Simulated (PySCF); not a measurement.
Isomers of C5H4OS. The calculation used PBE0-D3(BJ)/def2-SVP geometry optimisation, gas phase in PySCF. One conformer each; no zero-point energy, no entropy. No frequencies were run at this level. Point groups hold within 0.08 Å.

Task: Order them by energy at this level, lowest first, and give relative energies in kcal/mol.
A. `[S:1]=[CH:2][c:3]1[cH:4][cH:5][cH:6][o:7]1` with S1–C2–C3–C4 0°
B. `[O:1]=[CH:2][c:3]1[cH:4][cH:5][s:6][cH:7]1` with O1–C2–C3–C4 179°
C. `[O:1]=[CH:2][c:3]1[cH:4][cH:5][cH:6][s:7]1` with O1–C2–C3–C4 0°

Result: C (0.0), B (0.7), A (12.5).

As drawn, the lowest has a C=O bond, which the highest lacks; the highest has a C=S bond, which the lowest lacks. Neighbours under 2.5 kcal/mol apart (O=Cc1cccs1 and O=Cc1ccsc1) can change places with a better method, another conformer or zero-point energy.

```json
{"SMILES": "O=Cc1cccs1", "E (Eh)": "-665.57808", "E rel (kcal/mol)": "0.0", "dipole (D)": "3.25", "point group": "Cs", "A, B, C (MHz)": "5037, 1792, 1322"}
{"SMILES": "O=Cc1ccsc1", "E (Eh)": "-665.57702", "E rel (kcal/mol)": "0.7", "dipole (D)": "3.03", "point group": "Cs", "A, B, C (MHz)": "6018, 1551, 1233"}
{"SMILES": "S=Cc1ccco1", "E (Eh)": "-665.55812", "E rel (kcal/mol)": "12.5", "dipole (D)": "3.57", "point group": "Cs", "A, B, C (MHz)": "7806, 1302, 1116"}
```

Cost: 3 timed runs behind this (PBE0-D3(BJ)/def2-SVP geometry optimisation; inputs of 11 atoms) took 27 to 44 s of wall time each, on one thread of Arm Neoverse V1 (where recorded). Some hosts were shared with other jobs.
